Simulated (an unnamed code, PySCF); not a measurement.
Species: KCl (charge 0, singlet). 
Coordinates optimised at B3LYP-D3(BJ)/def2-TZVP (unnamed code):
SMILES: [Cl-].[K+]
```xyz
2

K      0.0000     0.0000    -1.2757
Cl     0.0000     0.0000     1.4258
```

Dipole moments at this geometry, in debye (magnitudes).

```json
[
 {"level": "BP86/def2-TZVPD", "program": "PySCF", "dipole (D)": "10.19"},
 {"level": "M06-L/def2-TZVPD", "program": "PySCF", "dipole (D)": "10.48"},
 {"level": "B97M-V/def2-TZVPD", "program": "unnamed code", "dipole (D)": "10.40"},
 {"level": "BHLYP/def2-TZVPD", "program": "unnamed code", "dipole (D)": "10.54"},
 {"level": "PW6B95/def2-TZVPD", "program": "PySCF", "dipole (D)": "[?]"},
 {"level": "CCSD(T)/def2-SVPD", "program": "unnamed code", "dipole (D)": "[?]"}
]
```

### Question
Complete the blanks.

### Answer

- PW6B95/def2-TZVPD, dipole (D): 10.37
- CCSD(T)/def2-SVPD, dipole (D): 10.91
